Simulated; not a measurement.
Cu(THT)(vinyl) (C₆H₁₁CuS) was relaxed with PBE-D4 (def2-SVP) in these states: neutral singlet, neutral triplet. The geometries follow in no particular order.

A:

Cartesian coordinates in Å:
```
Cu 1.034 1.008 -0.579
S -0.289 -0.567 -1.481
C -1.908 -0.122 -0.652
C -2.140 -1.173 0.441
C -0.766 -1.626 0.951
C 0.059 -1.951 -0.292
H -2.700 -0.109 -1.425
H -1.791 0.899 -0.241
H -2.773 -0.758 1.252
H -2.683 -2.045 0.016
H -0.273 -0.801 1.511
H -0.838 -2.503 1.627
H 1.151 -1.978 -0.117
H -0.258 -2.901 -0.770
C 2.130 2.307 0.230
C 3.062 3.051 -0.410
H 2.036 2.508 1.320
H 3.263 2.955 -1.493
H 3.686 3.807 0.112
```

B:

```xyz
19

Cu   -0.701    1.177    0.741
S    -1.307   -0.633   -0.459
C    -0.383   -1.947    0.502
C     0.851   -2.314   -0.333
C     1.266   -1.068   -1.124
C    -0.006   -0.543   -1.784
H    -1.070   -2.799    0.671
H    -0.116   -1.498    1.478
H     1.666   -2.685    0.322
H     0.598   -3.135   -1.037
H     1.661   -0.290   -0.435
H     2.049   -1.291   -1.879
H     0.058    0.510   -2.117
H    -0.336   -1.177   -2.632
C    -0.263    2.740    1.648
C    -1.255    3.754    1.460
H     0.657    2.890    2.257
H    -2.144    3.847    2.116
H    -1.224    4.461    0.606
```

Problem. Judge from the bond lengths which geometry belongs to which state (an estimate).

Solution. A is the neutral singlet (C15–C16 1.353 Å, Cu1–C15 1.883 Å, Cu1–S2 2.245 Å); B is the neutral triplet (C15–C16 1.431 Å, Cu1–C15 1.860 Å, Cu1–S2 2.254 Å).

At PBE0-D4/def2-TZVP a singlet lies 2.33 eV below the neutral triplet.

Run times: of two timed runs behind this (PBE-D4/def2-SVP relaxation; inputs of 19 atoms), the shorter needed 21 s of wall time and the longer 50 s, on 4 threads of Intel Xeon Platinum 8581C. Launch command: `dft run in.yaml --threads 4 --pin off --events-out ev --progress --plain --max-ram 4787MiB`. The hosts were shared, and the program was a development build.
